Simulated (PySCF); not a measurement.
This PySCF input asks for the NMR shieldings of `InChI=1S/Ge3H9NS/c1-3(2,4)5/h5H,4H2,1-2H3`; the geometry comes from GFN2-xTB.

```python
import basis_set_exchange as bse
import numpy as np
from pyscf import gto, dft
from pyscf.prop import nmr

atoms = """
N    -0.487283   -1.540525    1.091111
Ge   -0.097922   -0.299561   -0.221360
S    -0.212677   -1.534189   -2.082959
Ge   -1.788937    1.461447   -0.436843
Ge    2.188607    0.367990    0.287431
H    -1.387897   -1.996077    1.013733
H    -0.384424   -1.217842    2.043629
H     0.562647   -2.483165   -1.584412
H    -3.182089    0.918998   -0.262391
H    -1.797302    2.204414   -1.738513
H    -1.658172    2.517715    0.629131
H     2.541153    0.220591    1.740942
H     3.221490   -0.424702   -0.461609
H     2.482130    1.804433   -0.040056
"""
names = dict.fromkeys(["N", "Ge", "S", "H"], "pcSseg-1")
basis = {el: gto.basis.parse(bse.get_basis(n, elements=[el], fmt="nwchem")) for el, n in names.items()}
mol = gto.M(atom=atoms, basis=basis, charge=0, verbose=0)
mf = dft.RKS(mol, xc="PBE0")
mf.grids.level = 2
mf.grids.alignment = dft.numint.BLKSIZE   # the property module wants whole blocks of grid points
mf.conv_tol = 1e-9
mf.kernel()

calc = nmr.RKS(mf)   # GIAO
C = mf.mo_coeff
Co = C[:, mf.mo_occ > 0]
resp = mf.gen_response(singlet=True, hermi=2)
def vind(x):   # induced exchange potential for any number of trial vectors
    d = np.einsum("pi,xij,qj->xpq", C, 2 * x.reshape(-1, C.shape[1], Co.shape[1]), Co, optimize=True)
    return np.einsum("xpq,pi,qj->xij", resp(d - d.transpose(0, 2, 1)), C, Co, optimize=True).ravel()
mo1, _ = nmr.rhf.solve_mo1(calc, with_cphf=vind)
sigma = calc.kernel(mo1)
for i, s in enumerate(sigma):   # ppm
    print("%2d %-2s %9.2f" % (i, mol.atom_pure_symbol(i), np.trace(s) / 3))
```

Task: Give the expected output.

Result: 
```
 0 N     232.98
 1 Ge   1291.08
 2 S     682.45
 3 Ge   1654.87
 4 Ge   1641.47
 5 H      31.32
 6 H      31.48
 7 H      30.95
 8 H      28.28
 9 H      28.19
10 H      28.29
11 H      28.22
12 H      28.23
13 H      28.26
```

These numbers come from an equivalent density-fitted implementation of the same equations, which agrees with the script to about 0.01 ppm for H and up to a few tenths of a ppm for heavy atoms, so last digits may differ.

Relativistic effects, spin–orbit coupling among them, are left out; they matter for Ge and for the light atoms bonded to it.

Size and cost of the density-fitted run: 209 basis functions, 97 s wall time on 1 thread of an Arm Neoverse N1, shared host; peak memory 0.94 GiB.
